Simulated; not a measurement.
Neutral gadolinium, configuration [Xe] 4f7 5d1 6s2 (the NIST ground configuration).

All-electron calculation, scalar-relativistic Kohn-Sham, LDA (Slater exchange, VWN5 correlation), spin-polarised, spherical densities, finite nucleus; open shells are filled with parallel spins first (spin-orbit coupling, left out, can overturn this in heavy ions); Fermi nuclear charge, rms radius 5.1569 fm. Program: a radial shooting solver on a logarithmic mesh with Libxc functionals.

Energy parts (eV):
total: -306484.00
kinetic: 328968.09
electron-nucleus: -747811.37
Hartree: 118927.27
exchange-correlation: -6567.99

Orbitals (lengths in bohr, moments of r in powers of bohr; r(max) is where P^2 peaks):
| orbital | occ. | eigenvalue (eV) | r(max) | <1/r> |
|---|---|---|---|---|
| 1s up | 1 | -50046.79 | 0.01393 | 71.58 |
| 1s down | 1 | -50046.79 | 0.01393 | 71.58 |
| 2s up | 1 | -8263.951 | 0.07907 | 16.61 |
| 2s down | 1 | -8263.821 | 0.07907 | 16.61 |
| 2p up | 3 | -7358.197 | 0.06396 | 15.51 |
| 2p down | 3 | -7358.101 | 0.06396 | 15.51 |
| 3s up | 1 | -1831.869 | 0.2245 | 6.088 |
| 3s down | 1 | -1829.146 | 0.2244 | 6.094 |
| 3p up | 3 | -1551.154 | 0.2203 | 5.727 |
| 3p down | 3 | -1548.452 | 0.2201 | 5.733 |
| 3d up | 5 | -1179.147 | 0.1800 | 5.436 |
| 3d down | 5 | -1177.027 | 0.1799 | 5.442 |
| 4s up | 1 | -370.2356 | 0.5158 | 2.572 |
| 4s down | 1 | -364.2119 | 0.5156 | 2.571 |
| 4p up | 3 | -277.6210 | 0.5383 | 2.364 |
| 4p down | 3 | -271.6613 | 0.5381 | 2.363 |
| 4d up | 5 | -149.3850 | 0.5589 | 2.084 |
| 4d down | 5 | -143.5413 | 0.5588 | 2.080 |
| 4f up | 7 | -10.5862 | 0.5656 | 1.534 |
| 4f down | 0 | -5.3958 | 0.5688 | 1.489 |
| 5s up | 1 | -50.9783 | 1.190 | 1.003 |
| 5s down | 1 | -47.7399 | 1.201 | 0.9867 |
| 5p up | 3 | -28.2594 | 1.347 | 0.8456 |
| 5p down | 3 | -25.6977 | 1.366 | 0.8256 |
| 5d up | 1 | -3.1048 | 1.942 | 0.4891 |
| 5d down | 0 | -2.0003 | 2.053 | 0.4416 |
| 6s up | 1 | -4.4814 | 3.297 | 0.3245 |
| 6s down | 1 | -3.9177 | 3.436 | 0.3085 |

The highest occupied level is 5d up at -3.105 eV. The configuration is held as typed, so some empty levels lie below it. Summed over all electrons, <r^2> = 81.55 bohr^2, which gives a Langevin (diamagnetic) susceptibility term of -64.6 x 10^-6 cm^3/mol. The electron density at the nucleus is 6.556e+05 e/bohr^3 (large components only). Spin moment in Bohr magnetons: 8. The density falls to 0.001 e/bohr^3 at r = 5.21 bohr. The spin density at the nucleus is 1.93 e/bohr^3 (1s 0.01, 2s -1.50, 3s -15.12, 4s 1.92, 5s 12.94, 6s 3.69).

Run on one thread of a shared host, so times are rough (Intel(R) Xeon(R) Platinum 8259CL CPU @ 2.50GHz): 0.46 s of CPU time, 0.46 s wall, 15 iterations on 2440 mesh points.
